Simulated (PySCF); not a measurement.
A PySCF script (with the pyscf-properties extension) for the NMR shieldings of SMILES O1[C@@H](C=C)CCCB1Br, C$_{6}$H$_{10}$BBrO, on a GFN2-xTB geometry:

```python
import basis_set_exchange as bse
import numpy as np
from pyscf import gto, dft
from pyscf.prop import nmr

atoms = """
C    -2.623095    0.794359   -0.953922
C    -2.159244   -0.067548   -0.070394
C    -0.814969    0.026606    0.598622
C     0.048492   -1.190544    0.235206
C     1.462844   -1.043185    0.795711
C     2.151255    0.171745    0.157404
B     1.118104    1.375924    0.045173
Br    1.675403    3.126260   -0.430557
O    -0.181511    1.247395    0.254519
H    -3.589438    0.671546   -1.410892
H    -2.057041    1.662733   -1.245215
H    -2.731012   -0.935824    0.226166
H    -0.962612    0.048434    1.690138
H     0.092247   -1.274722   -0.854009
H    -0.429894   -2.087309    0.630409
H     1.404198   -0.903318    1.878320
H     2.033576   -1.954481    0.608133
H     3.044204    0.440545    0.727248
H     2.508690   -0.099364   -0.842030
"""
names = dict.fromkeys(["C", "B", "Br", "O", "H"], "pcSseg-1")
basis = {el: gto.basis.parse(bse.get_basis(n, elements=[el], fmt="nwchem")) for el, n in names.items()}
mol = gto.M(atom=atoms, basis=basis, charge=0, verbose=0)
mf = dft.RKS(mol, xc="PBE0")
mf.grids.level = 2
mf.grids.alignment = dft.numint.BLKSIZE   # the property module wants whole blocks of grid points
mf.conv_tol = 1e-9
mf.kernel()

calc = nmr.RKS(mf)   # GIAO
C = mf.mo_coeff
Co = C[:, mf.mo_occ > 0]
resp = mf.gen_response(singlet=True, hermi=2)
def vind(x):   # induced exchange potential for any number of trial vectors
    d = np.einsum("pi,xij,qj->xpq", C, 2 * x.reshape(-1, C.shape[1], Co.shape[1]), Co, optimize=True)
    return np.einsum("xpq,pi,qj->xij", resp(d - d.transpose(0, 2, 1)), C, Co, optimize=True).ravel()
mo1, _ = nmr.rhf.solve_mo1(calc, with_cphf=vind)
sigma = calc.kernel(mo1)
for i, s in enumerate(sigma):   # ppm
    print("%2d %-2s %9.2f" % (i, mol.atom_pure_symbol(i), np.trace(s) / 3))
```

Question: What does it print?

Answer: 
```
 0 C      66.85
 1 C      40.81
 2 C     105.49
 3 C     148.81
 4 C     162.46
 5 C     164.34
 6 B      55.17
 7 Br   2367.68
 8 O     124.22
 9 H      26.14
10 H      25.74
11 H      25.59
12 H      26.87
13 H      30.54
14 H      29.84
15 H      30.17
16 H      29.86
17 H      30.14
18 H      30.43
```

These numbers come from an equivalent density-fitted implementation of the same equations, which agrees with the script to about 0.01 ppm for H and up to a few tenths of a ppm for heavy atoms, so last digits may differ.

Relativistic effects, spin–orbit coupling among them, are left out; they matter for Br and for the light atoms bonded to it.

Size and cost of the density-fitted run: 227 basis functions, 82 s wall time on 1 thread of an Arm Neoverse V1, shared host; peak memory 1.1 GiB.
